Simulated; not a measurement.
Consider the cleavage of the Si–In bond: `[CH3][SnH2][SiH2][InH][Cl]` + NH₃ → `[CH3][SnH2][SiH2]N` + `[Cl][InH2]`.

Program: an electronic-structure code. Geometries: PBE0-D4/def2-TZVP. ΔE: electronic, gas phase. CBS: MP2 limit from def2 TZ/QZ plus the TZ coupled-cluster correction, frozen cores. This one scheme is used for every species. Functionals use def2-TZVPP. B3LYP here is the variant with VWN-RPA as its local correlation; programs differ in this. def2 core potentials past Kr. For In, Sn outer-core shells are correlated without core-valence functions, which leaves a few kJ/mol of doubt a bond. Each species was taken in one conformer, which may not be the lowest.

| level | ΔE (kJ/mol) |
| --- | --- |
| r2SCAN-D4 | 20.7 |
| B3LYP-D4 | 20.2 |
| ωB97M-V | 15.1 |
| MP2/def2-TZVPP | 24.7 |
| SCS-MP2/def2-TZVPP | 17.2 |
| CCSD(T)/def2-TZVPP | 22.4 |
| MP2/def2-QZVPP | 26.2 |
| SCS-MP2/def2-QZVPP | 18.3 |

Task: What does CCSD(T)/CBS give? (Estimate.)

Result: Computed: +26.1 kJ/mol. The listed levels differ from it by -5.4, -5.9, -11.0, -1.4, -8.9, -3.7, 0.1, -7.8 kJ/mol.

Largest T1 diagnostic among the species: 0.014.

In def2-TZVPP, CCSD(T) changes the Hartree–Fock value by +26.4 kJ/mol (the triples alone add +4.0 kJ/mol) and MP2 changes it by +28.7 kJ/mol. The D4 term adds +8.2 kJ/mol with B3LYP and +5.0 kJ/mol with PBE0; it sums over pairs of atoms, weighted by their polarisabilities, and B3LYP, whose exchange is more repulsive, gets the larger term. From PBE to PBE0 (25 % exact exchange), in def2-TZVPP and without D4, ΔE moves by −3.6 kJ/mol.

CCSD(T)/CBS has its own doubt, a few kJ/mol and more with outer-core shells, so smaller differences from it don't rank the levels.

Wall times of runs on species here (4 to 13 atoms): PBE0-D4/def2-TZVPP single point (4 runs), 0.46 to 4.4 s each on 2 to 4 threads, plus one NVIDIA H100 GPU for one of the runs; PBE0-D4/def2-TZVP relaxation (4 runs), 2.4 s to 3.6 min each on 2 to 4 threads, plus one NVIDIA H100 GPU for one of the runs. They ran on AMD EPYC 7R13 or Arm Neoverse V1. The hosts and some GPUs were shared with other jobs. The program was a development build.
